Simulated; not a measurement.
All-electron atom: Cf IV in [Rn] 5f9.

Calculated with a radial shooting solver on a logarithmic mesh with Libxc functionals: scalar-relativistic Kohn-Sham, BLYP, spin-polarised, spherical densities, finite nucleus; open shells are filled with parallel spins first (spin-orbit coupling, left out, can overturn this in heavy ions); Fermi nuclear charge, rms radius 5.84 fm (estimated from 0.836 A^(1/3) + 0.57 fm).

Energy parts (hartree):
total: -32912.8053
kinetic: 39785.7155
electron-nucleus: -84206.9324
Hartree: 12038.7831
exchange-correlation: -530.3714

Orbitals (lengths in bohr, moments of r in powers of bohr; r(max) is where P^2 peaks; r(90%) holds 90 % of the orbital's charge):
orbital  occ.  eigenvalue (hartree)       <r^4>  r(90%)   <1/r>    r(max)
1s up       1             -4980.496   1.389e-07  0.0231   138.0  0.007212
1s down     1             -4980.496   1.389e-07  0.0231   138.0  0.007212
2s up       1             -955.4646  0.00001840  0.0815   32.58   0.04370
2s down     1             -955.4639  0.00001840  0.0815   32.58   0.04370
2p up       3             -775.4096  0.00001794  0.0809   26.21   0.03806
2p down     3             -775.4088  0.00001794  0.0809   26.21   0.03806
3s up       1             -246.8657   0.0006471   0.198   11.93    0.1242
3s down     1             -246.8410   0.0006470   0.198   11.94    0.1242
3p up       3             -197.6036   0.0008121   0.210   10.17    0.1286
3p down     3             -197.5774   0.0008120   0.210   10.17    0.1286
3d up       5             -158.8665   0.0006329   0.198   9.355    0.1055
3d down     5             -158.8458   0.0006328   0.198   9.356    0.1055
4s up       1             -65.93587     0.01266   0.413   5.230    0.2757
4s down     1             -65.91996     0.01266   0.413   5.229    0.2757
4p up       3             -49.88059     0.01817   0.453   4.520    0.2978
4p down     3             -49.86739     0.01816   0.453   4.520    0.2978
4d up       5             -35.13653     0.02242   0.479   4.080    0.3003
4d down     5             -35.12178     0.02239   0.479   4.080    0.3003
4f up       7             -20.03889     0.02338   0.485   3.742    0.2576
4f down     7             -20.01529     0.02332   0.485   3.742    0.2577
5s up       1             -15.88029      0.2107   0.831   2.407    0.5637
5s down     1             -15.80442      0.2092   0.829   2.413    0.5631
5p up       3             -10.77121      0.3544   0.947   2.054    0.6298
5p down     3             -10.67433      0.3519   0.945   2.059    0.6288
5d up       5              -5.78164      0.6867    1.12   1.723    0.7039
5d down     5              -5.66918      0.6852    1.12   1.727    0.7023
5f up       7              -1.24528       4.525    1.77   1.184    0.8649
5f down     2              -1.13797       5.208    1.82   1.169    0.8646
6s up       1              -3.14205       4.831    1.82   1.034     1.180
6s down     1              -3.04579       5.003    1.84   1.025     1.183
6p up       3              -1.91276       11.92    2.29  0.8122     1.420
6p down     3              -1.84446       12.68    2.33  0.7991     1.431

The highest occupied level is 5f down at -30.966 eV. The density falls to 0.001 e/bohr^3 at r = 3.38 bohr. The electron density at the nucleus is 1.15e+07 e/bohr^3 (large components only). The spin density at the nucleus is -17.41 e/bohr^3 (1s 0.04, 2s -3.01, 3s -21.49, 4s 20.38, 5s -75.56, 6s 62.24). Summed over all electrons, <r^2> = 49.31 bohr^2, which gives a Langevin (diamagnetic) susceptibility term of -39.1 x 10^-6 cm^3/mol. For comparison, the ionisation energy in NIST's Atomic Spectra Database is 37.7 eV (semi-empirical). In exact Kohn-Sham theory the highest level is minus the ionisation energy, but local and semilocal functionals leave it too shallow, through self-interaction and a potential that decays too fast; potentials with the right tail come closer.

The run behind this took 0.34 s (wall time) on one thread (processor not recorded).
